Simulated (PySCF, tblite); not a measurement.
Isomers of C4H13NSi2, one GFN2-xTB conformer each. Single-point energies are computed at PBE0/pcSseg-1 (PySCF, gas phase, no added dispersion term), electronic only.

Question: Rank them by PBE0/pcSseg-1 energy, lowest first (kJ/mol).
A. `[SiH3:1][NH:2][SiH2:3][CH2:4][CH:5]1[CH2:6][CH2:7]1` with Si1–N2–Si3–C4 -31°, N2–Si3–C4–C5 -178°, Si3–C4–C5–C6 153°
B. `[CH3:1][CH2:2][Si@@H:3]1[CH2:4][CH2:5][Si@H:6]1[NH2:7]` with C1–C2–Si3–C4 168°, C5–Si6–N7–H 173° and -50°, C2–Si3–C4–C5 -132°, Si3–C4–C5–Si6 15°, C4–C5–Si6–N7 -126°, C2–Si3–Si6–C5 120°
C. `[CH2:1]=[CH:2][N:3]([CH2:4][CH3:5])[SiH2:6][SiH3:7]` with C1–C2–N3–C4 -170°, C2–N3–C4–C5 83°, C2–N3–Si6–Si7 -62°
D. `[SiH3:1][CH2:2][C@@H:3]1[CH2:4][NH:5][SiH2:6][CH2:7]1` with Si1–C2–C3–C4 -179°, C2–C3–C4–N5 -167°, C3–C4–N5–Si6 31°, C4–N5–Si6–C7 -8°, N5–Si6–C7–C3 -16°
E. `[CH3:1][NH:2][Si@H:3]1[CH2:4][Si@H:5]([CH3:6])[CH2:7]1` with C1–N2–Si3–C4 -169°
F. `[NH2:1][Si@@H:2]1[CH2:3][CH2:4][C@@H:5]1[CH2:6][SiH3:7]` with H–N1–Si2–C3 178° and 39°, C4–C5–C6–Si7 180°

Answer: E (0.0), B (59.3), D (69.4), A (80.5), F (90.6), C (166.2).

As drawn, the lowest has a four-membered ring, an N–H bond and an Si–C bond, which the highest lacks; the highest has an Si–Si bond and a C=C bond outside aromatic rings, which the lowest lacks. Neighbours about 10 kJ/mol apart or less (CC[Si@@H]1CC[Si@H]1N and [SiH3]C[C@@H]1CN[SiH2]C1; [SiH3]N[SiH2]CC1CC1 and N[Si@@H]1CC[C@@H]1C[SiH3]) can change places with a better method, another conformer or zero-point energy. GFN2-xTB itself gives, in the same order: 141.8, 154.6, 0.0, 2.4, 101.7, 75.3. GFN2-xTB puts [SiH3]C[C@@H]1CN[SiH2]C1 lowest instead; measured from each level's own lowest isomer, the values differ by up to 141.8 kJ/mol (CN[Si@H]1C[Si@H](C)C1: 141.8 against 0.0).

Q: Which frontier levels, dipoles and rotational constants go with these structures?

A: 
| SMILES | HOMO (eV, PBE0/pcSseg-1) | LUMO (eV) | dipole (D) | A, B, C (MHz) |
| --- | --- | --- | --- | --- |
| CN[Si@H]1C[Si@H](C)C1 | -6.59 | 0.68 | 0.87 | 4531, 904.2, 853.2 |
| CC[Si@@H]1CC[Si@H]1N | -6.75 | 0.05 | 1.07 | 2601, 1123, 882.0 |
| [SiH3]C[C@@H]1CN[SiH2]C1 | -6.54 | 0.73 | 1.21 | 4032, 898.7, 772.8 |
| [SiH3]N[SiH2]CC1CC1 | -7.15 | 0.45 | 0.25 | 4122, 723.3, 650.5 |
| N[Si@@H]1CC[C@@H]1C[SiH3] | -6.90 | 0.50 | 0.95 | 2600, 1147, 898.1 |
| C=CN(CC)[SiH2][SiH3] | -5.87 | -0.28 | 1.60 | 2002, 1258, 1022 |

Q: What happens when harmonic zero-point energies from GFN2-xTB frequencies are added?

A: 
```json
{"SMILES": "CN[Si@H]1C[Si@H](C)C1", "ZPE (kJ/mol)": "420.9", "electronic (kJ/mol)": "0.0", "with ZPE (kJ/mol)": "0.0"}
{"SMILES": "CC[Si@@H]1CC[Si@H]1N", "ZPE (kJ/mol)": "424.1", "electronic (kJ/mol)": "59.3", "with ZPE (kJ/mol)": "62.6"}
{"SMILES": "[SiH3]C[C@@H]1CN[SiH2]C1", "ZPE (kJ/mol)": "411.5", "electronic (kJ/mol)": "69.4", "with ZPE (kJ/mol)": "60.0"}
{"SMILES": "[SiH3]N[SiH2]CC1CC1", "ZPE (kJ/mol)": "405.5", "electronic (kJ/mol)": "80.5", "with ZPE (kJ/mol)": "65.2"}
{"SMILES": "N[Si@@H]1CC[C@@H]1C[SiH3]", "ZPE (kJ/mol)": "412.4", "electronic (kJ/mol)": "90.6", "with ZPE (kJ/mol)": "82.1"}
{"SMILES": "C=CN(CC)[SiH2][SiH3]", "ZPE (kJ/mol)": "403.1", "electronic (kJ/mol)": "166.2", "with ZPE (kJ/mol)": "148.5"}
```

The zero-point energies span 21.0 kJ/mol. The lowest isomer stays, but the order above it changes.

Wall-clock times with 20 atoms in the input: PBE0/pcSseg-1 NMR shielding in PySCF (6 runs), 53 to 86 s each. They ran on one thread of various Arm Neoverse and Intel Xeon processors. The times give a sense of scale. The hosts were shared with other jobs.
